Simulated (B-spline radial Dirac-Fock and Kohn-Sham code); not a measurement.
**Core-hole lifetimes of Bk²⁺**

System: the Bk²⁺ ion in the configuration 1s2 2s2 2p6 3s2 3p6 3d10 4s2 4p6 4d10 4f14 5s2 5p6 5d10 5f9 6s2 6p6.

Method: independent-particle rates on relativistic LDA orbitals of the hole state (multipoles up to L = 3, Coulomb Auger matrix elements, transition energies from Dirac-Fock). Computed with a radial finite-basis atomic code.

Partial widths are in eV. Coster-Kronig decay leaves a hole in the same principal shell; its rates are the weakest part of the model, often 1.5 to 2.5 times too large and more for N holes. Holes without an open Auger channel, or with an unreliable SCF state, are not listed.

| hole | radiative | Auger | Coster-Kronig | total | fluorescence yield | lifetime (fs) |
| --- | --- | --- | --- | --- | --- | --- |
| K (1s) | 112 | 2.26 | 0 | 114 | 0.980 | 0.00575 |
| L1 (2s) | 3.23 | 2.32 | 11.5 | 17.0 | 0.190 | 0.0387 |
| L2 (2p1/2) | 5.52 | 3.14 | 2.51 | 11.2 | 0.494 | 0.0589 |
| L3 (2p3/2) | 4.58 | 4.87 | 0 | 9.45 | 0.485 | 0.0697 |
| M1 (3s) | 0.161 | 1.78 | 18.2 | 20.2 | 0.00797 | 0.0327 |
| M2 (3p1/2) | 0.171 | 1.88 | 13.5 | 15.6 | 0.0110 | 0.0422 |
| M3 (3p3/2) | 0.193 | 2.73 | 8.69 | 11.6 | 0.0166 | 0.0567 |
| M4 (3d3/2) | 0.260 | 3.77 | 0.385 | 4.42 | 0.0589 | 0.149 |
| M5 (3d5/2) | 0.239 | 4.06 | 0 | 4.30 | 0.0555 | 0.153 |
| N1 (4s) | 0.0103 | 0.535 | 14.8 | 15.3 | 0.000671 | 0.0429 |
| N2 (4p1/2) | 0.0125 | 0.577 | 11.8 | 12.4 | 0.00101 | 0.0530 |
| N3 (4p3/2) | 0.00858 | 0.660 | 8.67 | 9.33 | 0.000919 | 0.0705 |
| N4 (4d3/2) | 0.00591 | 0.792 | 5.15 | 5.95 | 0.000994 | 0.111 |
| N5 (4d5/2) | 0.00455 | 0.905 | 5.56 | 6.46 | 0.000704 | 0.102 |
| N6 (4f5/2) | 0.000199 | 0.583 | 0 | 0.584 | 0.000340 | 1.13 |
| N7 (4f7/2) | 0.000177 | 0.657 | 0 | 0.657 | 0.000270 | 1.00 |
